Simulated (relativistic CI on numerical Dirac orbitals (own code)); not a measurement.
## Pa31+: computed level list

Method of calculation: Dirac-Coulomb-Breit CI, separate exchange-only KLI orbitals for each configuration, QED by a radiative potential, unscaled Slater integrals (own radial code, finite nucleus).

Configuration list (outside the closed core [Kr]): 4d¹⁰4f¹⁴, 4d¹⁰4f¹³5s, 4d¹⁰4f¹²5s², 4d¹⁰4f¹³5p, 4d¹⁰4f¹²5s5p, 4d¹⁰4f¹²5p², 4d¹⁰4f¹³5d, 4d¹⁰4f¹²5s5d, 4d⁹4f¹³5s², 4d¹⁰4f¹²5p5d, 4d⁹4f¹⁴5s, 4d¹⁰4f¹³5f, 4d⁹4f¹³5s5p, 4d¹⁰4f¹³6s, 4d¹⁰4f¹²5d², 4d⁹4f¹⁴5p. Levels of other configurations are missing.

| No. | Configuration | Term | J | E (10³ cm⁻¹) | % | Next component (%) | jj configuration (%) |
| --- | --- | --- | --- | --- | --- | --- | --- |
| 41 | 4f¹²(1D)5s<2D>5p | ³D° | 1 | 2954.7 | 46 | 17 ⁵F° | 4f7/2^6 5s 5p1/2 (90) |
| 42 | 4f¹²(3F)5s<4F>5p | ⁵G° | 3 | 2956.6 | 30 | 22 ³F° | 4f7/2^6 5s 5p1/2 (64) |
| 43 | 4f¹²(1G)5s<2G>5p | ³G° | 4 | 2958.3 | 23 | 14 ⁵I° | 4f5/2^5 4f7/2^7 5s 5p1/2 (98) |
| 44 | 4f¹²(1D)5s<2D>5p | ³F° | 2 | 2959.7 | 25 | 20 ³P° | 4f7/2^6 5s 5p1/2 (91) |
| 45 | 4d¹⁰4f¹²5s5p | ³D° | 3 | 2965.7 | 20 | 17 ³G° | 4f5/2^5 4f7/2^7 5s 5p1/2 (68) |
| 46 | 4d¹⁰4f¹²5s5p | ³H° | 5 | 2983.5 | 22 | 20 ⁵G° | 4f5/2^5 4f7/2^7 5s 5p1/2 (97) |
| 47 | 4f¹²(3H)5s<4H>5p | ⁵I° | 6 | 2984.9 | 31 | 25 ³I° | 4f5/2^5 4f7/2^7 5s 5p1/2 (98) |
| 48 | 4f¹²(1S)5s<2S>5p | ³P° | 0 | 2988.8 | 49 | 46 ⁵D° | 4f7/2^6 5s 5p1/2 (90) |
| 49 | 4d¹⁰4f¹²5s5p | ³G° | 4 | 2991.0 | 25 | 21 ³H° | 4f5/2^5 4f7/2^7 5s 5p1/2 (98) |
| 50 | 4f¹²(3F)5s<4F>5p | ⁵F° | 2 | 2994.3 | 28 | 20 ⁵D° | 4f5/2^5 4f7/2^7 5s 5p1/2 (90) |
| 51 | 4f¹²(1G)5s<2G>5p | ³F° | 4 | 2999.5 | 20 | 17 ¹G° | 4f5/2^5 4f7/2^7 5s 5p1/2 (95) |
| 52 | 4f¹²(3F)5s<4F>5p | ³G° | 5 | 3001.1 | 26 | 22 ³H° | 4f5/2^5 4f7/2^7 5s 5p1/2 (98) |
| 53 | 4f¹²(3H)5s<4H>5p | ³G° | 3 | 3004.8 | 26 | 21 ³D° | 4f5/2^5 4f7/2^7 5s 5p1/2 (96) |
| 54 | 4f¹²(3F)5s<4F>5p | ⁵G° | 4 | 3005.6 | 32 | 25 ³F° | 4f5/2^5 4f7/2^7 5s 5p1/2 (98) |
| 55 | 4f¹²(3F)5s<2F>5p | ³G° | 3 | 3005.8 | 29 | 21 ³F° | 4f5/2^5 4f7/2^7 5s 5p1/2 (98) |
| 56 | 4f¹²(3F)5s<2F>5p | ³F° | 2 | 3015.2 | 30 | 23 ¹D° | 4f5/2^5 4f7/2^7 5s 5p1/2 (95) |
| 57 | 4f¹²(1I)5s<2I>5p | ³K° | 6 | 3017.6 | 43 | 29 ³I° | 4f5/2^5 4f7/2^7 5s 5p1/2 (97) |
| 58 | 4f¹²(3P)5s<4P>5p | ⁵D° | 1 | 3023.3 | 67 | 12 ³P° | 4f5/2^5 4f7/2^7 5s 5p1/2 (70) |
| 59 | 4f¹²(3P)5s<4P>5p | ⁵P° | 1 | 3028.7 | 36 | 22 ³P° | 4f7/2^6 5s 5p1/2 (62) |
| 60 | 4f¹²(1G)5s<2G>5p | ³H° | 4 | 3040.1 | 35 | 32 ⁵I° | 4f5/2^4 4f7/2^8 5s 5p1/2 (96) |
| 61 | 4f¹²(3P)5s<2P>5p | ³D° | 2 | 3044.2 | 22 | 21 ⁵G° | 4f5/2^5 4f7/2^7 5s 5p1/2 (78) |
| 62 | 4f¹²(3P)5s<4P>5p | ³D° | 3 | 3044.3 | 25 | 21 ⁵D° | 4f5/2^5 4f7/2^7 5s 5p1/2 (89) |
| 63 | 4f¹²(3P)5s<2P>5p | ³P° | 1 | 3050.1 | 32 | 18 ³S° | 4f5/2^5 4f7/2^7 5s 5p1/2 (81) |
| 64 | 4f¹²(1I)5s<2I>5p | ³H° | 6 | 3052.1 | 42 | 32 ³K° | 4f5/2^5 4f7/2^7 5s 5p1/2 (95) |
| 65 | 4f¹²(1I)5s<2I>5p | ³K° | 7 | 3056.6 | 44 | 29 ³I° | 4f5/2^5 4f7/2^7 5s 5p1/2 (95) |
| 66 | 4f¹²(1I)5s<2I>5p | ³I° | 5 | 3060.5 | 36 | 33 ³H° | 4f5/2^5 4f7/2^7 5s 5p1/2 (93) |
| 67 | 4f¹²(3P)5s<4P>5p | ⁵D° | 2 | 3070.8 | 37 | 22 ³P° | 4f5/2^5 4f7/2^7 5s 5p1/2 (82) |
| 68 | 4f¹²(3P)5s<2P>5p | ³D° | 1 | 3074.0 | 58 | 17 ⁵P° | 4f5/2^5 4f7/2^7 5s 5p1/2 (95) |
| 69 | 4f¹²(3P)5s<2P>5p | ³P° | 0 | 3074.9 | 51 | 27 ⁵D° | 4f5/2^5 4f7/2^7 5s 5p1/2 (98) |
| 70 | 4f¹²(3H)5s<2H>5p | ³I° | 5 | 3079.6 | 34 | 22 ³H° | 4f5/2^4 4f7/2^8 5s 5p1/2 (97) |
| 71 | 4f¹²(3H)5s<2H>5p | ³H° | 4 | 3083.8 | 22 | 20 ³G° | 4f5/2^4 4f7/2^8 5s 5p1/2 (97) |
| 72 | 4f¹²(3H)5s<4H>5p | ³G° | 3 | 3086.1 | 41 | 27 ⁵H° | 4f5/2^4 4f7/2^8 5s 5p1/2 (96) |
| 73 | 4f¹²(1D)5s<2D>5p | ³D° | 2 | 3086.3 | 30 | 28 ³F° | 4f5/2^4 4f7/2^8 5s 5p1/2 (81) |
| 74 | 4d¹⁰4f¹³5d | ³P° | 2 | 3089.9 | 57 | 20 ³D° | 4f7/2^7 5d3/2 (80) |
| 75 | 4d¹⁰4f¹³5d | ³H° | 5 | 3105.7 | 50 | 39 ¹H° | 4f7/2^7 5d3/2 (97) |
| 76 | 4d¹⁰4f¹³5d | ³F° | 3 | 3115.1 | 39 | 39 ³D° | 4f7/2^7 5d3/2 (93) |
| 77 | 4f¹²(1D)5s<2D>5p | ³F° | 3 | 3121.2 | 25 | 20 ³D° | 4f5/2^4 4f7/2^8 5s 5p1/2 (86) |
| 78 | 4d¹⁰4f¹³5d | ³G° | 4 | 3122.8 | 44 | 26 ³F° | 4f7/2^7 5d3/2 (99) |
| 79 | 4f¹²(1D)5s<2D>5p | ³D° | 1 | 3126.8 | 40 | 22 ³P° | 4f5/2^4 4f7/2^8 5s 5p1/2 (86) |
| 80 | 4f¹²(1D)5s<2D>5p | ³P° | 2 | 3127.9 | 21 | 21 ³F° | 4f5/2^4 4f7/2^8 5s 5p1/2 (88) |
| 81 | 4d¹⁰4f¹³5d | ³P° | 1 | 3183.7 | 59 | 38 ³D° | 4f5/2^5 4f7/2^8 5d3/2 (66) |
| 82 | 4f¹²(1S)5s<2S>5p | ³P° | 0 | 3185.7 | 82 | 14 ⁵D° | 4f5/2^4 4f7/2^8 5s 5p1/2 (91) |
| 83 | 4d¹⁰4f¹³5d | ³H° | 4 | 3187.9 | 85 | 10 ¹G° | 4f5/2^5 4f7/2^8 5d3/2 (98) |
| 84 | 4d¹⁰4f¹³5d | ³F° | 2 | 3196.3 | 61 | 15 ¹D° | 4f5/2^5 4f7/2^8 5d3/2 (93) |
| 85 | 4d¹⁰4f¹³5d | ³H° | 6 | 3204.4 | 100 |  | 4f7/2^7 5d5/2 (100) |

Energies count from the lowest computed level; ° marks odd parity. Percentages are summed over parent terms; the parents shown are those of the largest component, closed shells are left out there, and <> holds an intermediate term. Filled j subshells are mostly left out of the jj labels.

The mean weight of the leading LS term, summed over parents, in these 45 levels is 40 %, and that of the leading jj configuration (from the same eigenvectors) 90 %, so jj coupling describes them better and the LS labels are nominal.

At this charge energies of transitions that change n are usually good to better than 1 %, and those within a shell (Δn = 0) to a few per cent.

LS names give the leading component of a level, which can be under half, so a name can repeat, a term be missing and a line seem to break the LS rules.

Time and hardware: the run behind this took 1.3 s (wall time) on one thread (processor not recorded).
